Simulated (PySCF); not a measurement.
## Structure elucidation problem

Molecular formula: C₅H₁₀O₃Si. Simulated spectra:

¹H NMR (600 MHz, computed): δ 5.28 (m, 1H), 4.99 (m, 1H), 4.97 (m, 1H), 3.87 (s, 3H), 3.10 (m, 1H), 2.26 (m, 1H), 1.38 (m, 1H), 1.27 (m, 1H).

¹³C{¹H} NMR (computed): δ 164.1, 70.3, 55.9, 34.6, 3.3.

No relativistic terms, one computed conformer, averaged over atoms made equivalent by symmetry, fast rotation or ring inversion, isolated molecule. GFN2-xTB structure; σ from GIAO-PBE0/pcSseg-1; PySCF 2.14.

Scale: TMS for ¹H and ¹³C (reference shieldings calculated alike).

What is the structure?

## Answers


The formula gives 2 degrees of unsaturation (1 ring in the answer). 5 carbon signals for 5 carbons: no two carbons are equivalent. Carbon types of the structure: 1 × C, 1 × CH, 2 × CH2, 1 × CH3, leaving 2 H on heteroatoms. δC 164.1: carbonate carbon; lone-pair donation from the attached heteroatom keeps it upfield of a ketone carbonyl. δC 70.3: sp3 CH bonded to O and Si; the inductive effect lowers its shielding. δC 55.9: methyl carbon bonded to O; the inductive effect lowers its shielding. δC 34.6: sp3 CH2 in a ring; saturated and bonded to C and H only. δC 3.3: sp3 CH2 bonded to Si; an electropositive neighbour leaves it electron-rich and shielded. δH 5.28: hydrogen on an sp3 CH bonded to O and Si; its carbon carries O, which withdraws density. δH 3.87: hydrogen on a methyl carbon bonded to O; its carbon carries O, which withdraws density.

These data were computed for `InChI=1S/C5H10O3Si/c1-7-5(6)8-4-2-3-9-4/h4H,2-3,9H2,1H3/t4-/m1/s1`.

The data come from this structure; uniqueness wasn't tested.

Shifts are as computed. Against solution values, carbons near 30 ppm lie about +3 ppm off and those near 130 ppm about +5 ppm. Of 1211 compounds with measured shifts, 218 miss one by over three times the rms of a fit or turn the order of signals round; such compounds aren't used in these exercises. Multiplicities follow the n + 1 count of equivalent neighbours, as no J values were calculated; m marks all less simple cases, F and P coupling included.

Timing: the PBE0/pcSseg-1 NMR shielding run behind this (19 atoms in its input) took 51 s of wall time on one thread of Intel Xeon Platinum 8488C, with a peak memory of 0.95 GiB. The host was shared, so the time is rough.
